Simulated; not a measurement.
Calculated with an electronic-structure code (gas phase, PBE0-D4/def2-TZVP geometries, no zero-point term in ΔE). CCSD(T)/CBS adds triple-zeta CCSD(T) − MP2 to the extrapolated MP2 energy (def2 sets, frozen cores). DFT in def2-TZVPP. Each species was taken in one conformer, which may not be the lowest.

`BC(C=O)[SiH2]Cl` + `O[SiH2]O` → `O[SiH2]O[SiH2]Cl` + `BCC=O`  (ligand exchange at the Si–C bond)

`BC(C=O)[SiH2]Cl`:

Z-matrix (Å, degrees):
```
C
C 1 1.500
B 1 1.547 2 116.1
Si 1 1.898 2 107.9 3 -117.8
H 1 1.098 2 112.2 3 131.0
O 2 1.200 1 124.2 3 49.8
H 2 1.110 1 115.0 3 -130.3
H 3 1.196 1 119.1 2 163.4
H 3 1.192 1 120.4 2 -18.5
Cl 4 2.053 1 107.9 2 -54.8
H 4 1.479 1 109.1 2 -171.8
H 4 1.476 1 111.5 2 64.0
```

`O[SiH2]O`:

Z-matrix (Å, degrees):
```
Si
O 1 1.642
O 1 1.642 2 113.5
H 1 1.481 2 111.5 3 116.9
H 1 1.481 2 103.8 3 -121.2
H 2 0.958 1 117.7 3 -66.0
H 3 0.958 1 117.7 2 -66.0
```

`O[SiH2]O[SiH2]Cl`:

Z-matrix (Å, degrees):
```
Si
O 1 1.644
O 1 1.635 2 111.8
H 1 1.483 2 107.3 3 122.2
H 1 1.475 2 107.7 3 -116.5
Si 2 1.618 1 142.3 3 -35.3
H 3 0.959 1 118.0 2 68.5
Cl 6 2.064 2 109.5 1 -16.7
H 6 1.477 2 109.8 1 -134.3
H 6 1.477 2 110.8 1 101.2
```

`BCC=O`:

Cartesian coordinates in Å:
```
B -0.093 0.893 0.950
C 0.526 0.019 -0.178
C -0.454 -0.863 -0.878
O -0.677 -0.830 -2.057
H 0.446 1.902 1.294
H -1.078 0.528 1.523
H 1.171 -0.635 0.443
H 1.170 0.547 -0.883
H -1.011 -1.560 -0.213
```

CCSD(T)/CBS gives -1.09 eV.

(1) Another level gave -1.11 eV. Which?
A. PBE-D4/def2-TZVPP
B. PBE0/def2-TZVPP
C. ωB97X-V/def2-TZVPP
D. B2PLYP/def2-TZVPP

Largest T1 diagnostic among the species: 0.014.

## Answers

(1) C. ωB97X-V -1.11, B2PLYP -1.15, PBE0 -1.04, PBE-D4 -0.95 eV.

In def2-TZVPP, CCSD(T) changes the Hartree–Fock value by +0.34 eV (the triples alone add +0.06 eV) and MP2 changes it by +0.37 eV. The D4 term adds +0.04 eV with B3LYP and +0.02 eV with PBE0; it sums over pairs of atoms, weighted by their polarisabilities, and B3LYP, whose exchange is more repulsive, gets the larger term.

B3LYP here is the variant with VWN-RPA as its local correlation; programs differ in this.

CCSD(T)/CBS has its own doubt, a few kJ/mol and more with outer-core shells, so smaller differences from it don't rank the levels.

Wall times of runs on species here (7 to 12 atoms): PBE-D4/def2-TZVPP single point (4 runs), 0.95 to 3.9 s each; PBE0-D4/def2-TZVPP single point (4 runs), 0.9 to 5 s each; wB97X-V/def2-TZVPP single point (4 runs), 2.7 to 13 s each; PBE0-D4/def2-TZVP relaxation (4 runs), 6 to 90 s each; PBE0-D4/def2-TZVP vibrational analysis (3 runs), 27 s to 2.3 min each; CCSD(T)/def2-TZVPP single point (4 runs), 11 s to 6.5 min each. They ran on 2 to 4 threads of Arm Neoverse V1 or Arm Neoverse V2 (where recorded). Some hosts were shared, so the times are rough. The program was a development build.
